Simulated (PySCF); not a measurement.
A calculated (PBE0, PySCF 2.14, cc-pVDZ-X2C, the spin-free X2C one-electron Hamiltonian (Gaussian nucleus)) atom or ion has these occupied shells.

```
shell  electrons  orbital energy (eV)  rms radius, mean of both spins (bohr)
 1s β          1            -131576.4                                 0.0141
 1s α          1            -131576.4                                 0.0141
 2s α          1             -25165.9                                 0.0570
 2s β          1             -25165.9                                 0.0570
 2p α          3             -20727.6                                 0.0545
 2p β          3             -20727.6                                 0.0545
 3s α          1              -6501.5                                  0.146
 3s β          1              -6500.6                                  0.146
 3p α          3              -5274.9                                  0.152
 3p β          3              -5273.9                                  0.152
 3d α          5              -4203.2                                  0.140
 3d β          5              -4202.3                                  0.140
 4s α          1              -1734.4                                  0.312
 4s β          1              -1733.8                                  0.312
 4p α          3              -1330.1                                  0.338
 4p β          3              -1329.6                                  0.338
 4d α          5              -925.14                                  0.353
 4d β          5              -924.55                                  0.353
 4f α          7              -520.34                                  0.347
 4f β          7              -519.23                                  0.347
 5s α          1              -414.59                                  0.638
 5s β          1              -411.52                                  0.638
 5p α          3              -285.34                                  0.718
 5p β          3              -281.28                                  0.718
 5d α          5              -149.13                                  0.842
 5d β          5              -143.69                                  0.842
 6s α          1              -78.201                                   1.40
 6s β          1              -74.534                                   1.40
 6p α          3              -45.695                                   1.73
 6p β          3              -43.121                                   1.73
 5f α          7              -27.123                                   1.27
 5f β          1              -23.251                                   1.27
 7s β          1              -17.467                                   3.65
```

Task: Name the element and its charge.

Result: Bk²⁺ (berkelium, charge +2), in [Rn] 5f8 7s1, 7s spin antiparallel (an excited configuration).
